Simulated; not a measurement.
Problem. Valence configurations of Pa I (all share [Rn]). Calculated with a radial shooting solver on a logarithmic mesh with Libxc functionals: scalar-relativistic Kohn-Sham, LDA (Slater exchange, Perdew-Wang correlation), spin-polarised, spherical densities, point nucleus; open shells are filled with parallel spins first (spin-orbit coupling, left out, can overturn this in heavy ions). Order these by energy: 5f2 6d1 7p2; 6d1 7s2 7p2; 5f2.5 6d0.5 7s2; 5f1 6d0.5 7s1.5 7p2; 5f2 6d1 7s2; 5f1.5 6d0.5 7s1 7p2; 5f2 6d0.5 7s2 7p0.5; 5f3 6d0.5 7s1.5; 5f2 6d1 7s1 7p1; 5f1 6d2 7s2.

Solution. From the lowest, in eV above it: 5f2 6d1 7s2 0.000; 5f2.5 6d0.5 7s2 0.123; 5f2 6d0.5 7s2 7p0.5 0.810; 5f1 6d2 7s2 1.084; 5f3 6d0.5 7s1.5 1.399; 5f2 6d1 7s1 7p1 2.404; 5f1.5 6d0.5 7s1 7p2 5.313; 5f2 6d1 7p2 5.913; 5f1 6d0.5 7s1.5 7p2 6.856; 6d1 7s2 7p2 11.810. NIST lists [Rn] 5f2 6d1 7s2 as the ground configuration; this level of theory agrees among the configurations tried. The energies are those of spherical high-spin densities, not of single terms.

Run times: 10 timed runs behind this took 0.36 to 0.56 s of wall time each (median 0.39 s), on one thread (processor not recorded).
